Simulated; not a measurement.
Consider the ligand exchange at the Sn–C bond: `C[CH](F)[SnH2][F]` + `[AsH3]` → `[F][SnH2][AsH2]` + `CCF`.

Computed with an electronic-structure code on PBE0-D4/def2-TZVP structures; ΔE is electronic, products minus reactants. CCSD(T)/CBS is the MP2 limit (def2-TZVPP, def2-QZVPP) plus CCSD(T) − MP2 in def2-TZVPP, frozen cores. Elements past krypton have def2 core potentials. For As, Sn outer-core shells are correlated without core-valence functions, which leaves a few kJ/mol of doubt a bond. Scalar relativity is left out up to krypton. Each species was taken in one conformer, which may not be the lowest.

```json
{"species": "`C[CH](F)[SnH2][F]`", "HF/CBS(def2) energy (Eh)": "-491.59531"}
{"species": "`[AsH3]`", "HF/CBS(def2) energy (Eh)": "-2235.98323"}
{"species": "`[F][SnH2][AsH2]`", "HF/CBS(def2) energy (Eh)": "-2549.45192"}
{"species": "`CCF`", "HF/CBS(def2) energy (Eh)": "-178.16755"}
```

(1) Work out ΔE.

Largest T1 diagnostic among the species: 0.013.

Results:

(1) ΔE = (-2549.45192) + (-178.16755) − (-491.59531) − (-2235.98323) = -0.04093 Eh = -1.11 eV. CCSD(T)/CBS gives -0.98 eV.

In def2-TZVPP, CCSD(T) changes the Hartree–Fock value by +0.19 eV (the triples alone add +0.02 eV) and MP2 changes it by +0.13 eV. From PBE to PBE0 (25 % exact exchange), in def2-TZVPP and without D4, ΔE moves by −0.05 eV. The D4 term adds +0.04 eV with B3LYP and +0.02 eV with PBE0; it sums over pairs of atoms, weighted by their polarisabilities, and B3LYP, whose exchange is more repulsive, gets the larger term.

B3LYP here is the variant with VWN-RPA as its local correlation; programs differ in this.

Wall-clock times of runs on species here (4 to 11 atoms): PBE0-D4/def2-TZVPP single point (4 runs), 0.35 to 6 s each on 2 to 4 threads; PBE0-D4/def2-TZVP relaxation (4 runs), 1.4 s to 1.7 min each on 2 to 4 threads; PBE0-D4/def2-TZVP vibrational analysis (3 runs), 4.7 s to 2.9 min each on 2 threads; CCSD(T)/def2-QZVPP single point, 2.5 min on 2 threads. They ran on Arm Neoverse V1 or Intel Xeon Platinum 8259CL (where recorded). Some hosts were shared, and the program was a development build.
